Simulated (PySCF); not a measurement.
Isomers of C3H10Ge. Computed with PBE0-D3(BJ)/def2-SVP geometry optimisation, gas phase (PySCF). One conformer each; no zero-point energy, no entropy. No frequencies were run at this level. Point groups hold within 0.08 Å.

Question: Order them by energy at this level, lowest first, and give relative energies in kJ/mol.
A. `[CH3:1][CH2:2][CH2:3][GeH3:4]` with C1–C2–C3–Ge4 63°
B. `[CH3][GeH]([CH3])[CH3]`

Answer: B (0.0), A (54.5).

```
                SMILES       E (Eh)  E rel (kJ/mol)  dipole (D)  point group     A, B, C (MHz)
[CH3][GeH]([CH3])[CH3]  -2196.60198             0.0        0.55            –  4752, 4742, 2924
         CC[CH2][GeH3]  -2196.58121            54.5        0.89           C1  9891, 2153, 1927
```

Q: How do the relative energies change in single points at PBE0/pcSseg-1 (no added dispersion term) on the same geometries?

A: 
| SMILES | PBE0-D3(BJ)/def2-SVP (kJ/mol) | PBE0/pcSseg-1 (kJ/mol) | shift |
| --- | --- | --- | --- |
| [CH3][GeH]([CH3])[CH3] | 0.0 | 0.0 | 0.0 |
| CC[CH2][GeH3] | 54.5 | 62.0 | +7.5 |

Each column counts from its own lowest isomer. The order is unchanged; the largest shift is 7.5 kJ/mol.

Wall time of the runs with 14 atoms in the input: PBE0/pcSseg-1 NMR shielding (2 runs), 11 to 15 s each; PBE0-D3(BJ)/def2-SVP geometry optimisation (2 runs), 21 to 26 s each. They ran on one thread (processor not recorded). Each time covers all that its run computed.
